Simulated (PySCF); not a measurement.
Calculation: B3LYP-D3(BJ)/def2-TZVP // PBE-D3(BJ)/def2-SVP (PySCF). All species are isolated molecules in the gas phase. One relaxed conformer stands for a flexible species; it need not be the lowest. B3LYP has the VWN-RPA correlation part, as in Gaussian. 

Reference species: [Hf(F)3(OCH3)] (neutral, multiplicity 1).

The charge on the central atom (Mulliken) is 1.68 e. The coordination number comes out as 4. The mean distance from the central atom to its bonded neighbours is 1.924 Å.

After one change: the charge on the central atom (Mulliken) decreases by 0.15 e; the coordination number rises by 2; the mean distance from the central atom to its bonded neighbours rises by 0.402 Å.

Problem. Which change was made? The new species is one of these.
(A) [Hf(F)3(Cl)]
(B) [Hf(F)4]
(C) [Hf(F)3(N(CH3)2)]
(D) [Hf(F)3(OH)]

Solution. C, [Hf(F)3(N(CH3)2)]
